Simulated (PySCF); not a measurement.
How PBE and PBE0 compare on the dipole moment of molecules with a metal or metalloid centre.

Values in D, from PySCF. Where two bases are given, the first is that of PBE. PBE0 is a level with its own limits.

```json
[
 {"system": "Te(Cl)4 singlet", "basis": "def2-TZVP", "PBE": "0.99", "PBE0": "0.98", "PBE − PBE0": "0.01"},
 {"system": "In(Et)3 singlet", "basis": "def2-SVP", "PBE": "0.16", "PBE0": "0.16", "PBE − PBE0": "0.00"},
 {"system": "Si(H)2(OMe)(SiMe3) singlet", "basis": "def2-SVP", "PBE": "0.35", "PBE0": "0.38", "PBE − PBE0": "-0.03"},
 {"system": "Zn(OH)(GeH3) singlet", "basis": "def2-TZVP", "PBE": "1.37", "PBE0": "1.46", "PBE − PBE0": "-0.09"},
 {"system": "Si(H)(Et)(OH)(OMe) singlet", "basis": "def2-TZVP", "PBE": "1.35", "PBE0": "1.43", "PBE − PBE0": "-0.08"},
 {"system": "B(H)(OMe)(OSiH3) singlet", "basis": "def2-TZVP", "PBE": "1.56", "PBE0": "1.58", "PBE − PBE0": "-0.02"},
 {"system": "F[SiH](F)/C=[CH]/[Ge]([Cl])([Cl])[Cl] singlet", "basis": "def2-TZVP", "PBE": "1.26", "PBE0": "1.34", "PBE − PBE0": "-0.08"},
 {"system": "Ga(F)(Br)(Me) singlet", "basis": "def2-TZVP", "PBE": "2.91", "PBE0": "3.00", "PBE − PBE0": "-0.10"},
 {"system": "Ga(H)(F)2(OH2) singlet", "basis": "def2-TZVP", "PBE": "2.85", "PBE0": "2.90", "PBE − PBE0": "-0.05"},
 {"system": "Ge(I)(NH2) singlet", "basis": "def2-TZVP", "PBE": "2.99", "PBE0": "3.06", "PBE − PBE0": "-0.07"},
 {"system": "Cd(H)(Cl) singlet", "basis": "def2-TZVP", "PBE": "2.27", "PBE0": "2.39", "PBE − PBE0": "-0.13"},
 {"system": "Ga(Et)(OH)(OEt) singlet", "basis": "def2-SVP", "PBE": "1.31", "PBE0": "1.39", "PBE − PBE0": "-0.08"},
 {"system": "Al(H)(Vi)(OH) singlet", "basis": "def2-TZVP", "PBE": "0.39", "PBE0": "0.44", "PBE − PBE0": "-0.05"},
 {"system": "Si(CCH)(Cl)(H)2 singlet", "basis": "def2-TZVP", "PBE": "1.51", "PBE0": "1.60", "PBE − PBE0": "-0.10"},
 {"system": "In(CF3)(F)2 singlet", "basis": "def2-TZVP", "PBE": "2.06", "PBE0": "1.94", "PBE − PBE0": "0.12"},
 {"system": "Zn(Et)(SMe) singlet", "basis": "def2-TZVP", "PBE": "1.80", "PBE0": "1.85", "PBE − PBE0": "-0.05"},
 {"system": "Si(H)(Br)(Me)2 singlet", "basis": "def2-TZVP", "PBE": "2.19", "PBE0": "2.27", "PBE − PBE0": "-0.08"},
 {"system": "Ge(H)(OMe)2(OEt) singlet", "basis": "def2-SVP", "PBE": "1.23", "PBE0": "1.34", "PBE − PBE0": "-0.11"},
 {"system": "In(F)2(Cl) singlet", "basis": "def2-TZVP", "PBE": "0.90", "PBE0": "0.96", "PBE − PBE0": "-0.06"},
 {"system": "Si(Cl)2(F)(iPr) singlet", "basis": "def2-TZVP", "PBE": "2.35", "PBE0": "2.43", "PBE − PBE0": "-0.09"},
 {"system": "Ga(H)(OAc)2 singlet", "basis": "def2-TZVP", "PBE": "1.79", "PBE0": "1.84", "PBE − PBE0": "-0.05"},
 {"system": "diisopropyl telluride singlet", "basis": "def2-SVP", "PBE": "1.44", "PBE0": "1.50", "PBE − PBE0": "-0.07"},
 {"system": "hexafluorodisilane singlet", "basis": "def2-TZVP", "PBE": "0.00", "PBE0": "0.00", "PBE − PBE0": "0.00"},
 {"system": "F[Si](F)(F)c1ccc([SiH3])cc1 singlet", "basis": "def2-SVP", "PBE": "3.09", "PBE0": "3.40", "PBE − PBE0": "-0.30"}
]
```

The mean difference from PBE0 is -0.06 D (median -0.07) and the mean absolute one 0.08 D (median 0.07); PBE lies above in 3 and below in 21 of 24 cases. It is closest for hexafluorodisilane singlet (0.00), In(Et)3 singlet (0.00), Te(Cl)4 singlet (0.01) and furthest off for F[Si](F)(F)c1ccc([SiH3])cc1 singlet (-0.30), Cd(H)(Cl) singlet (-0.13), In(CF3)(F)2 singlet (0.12).
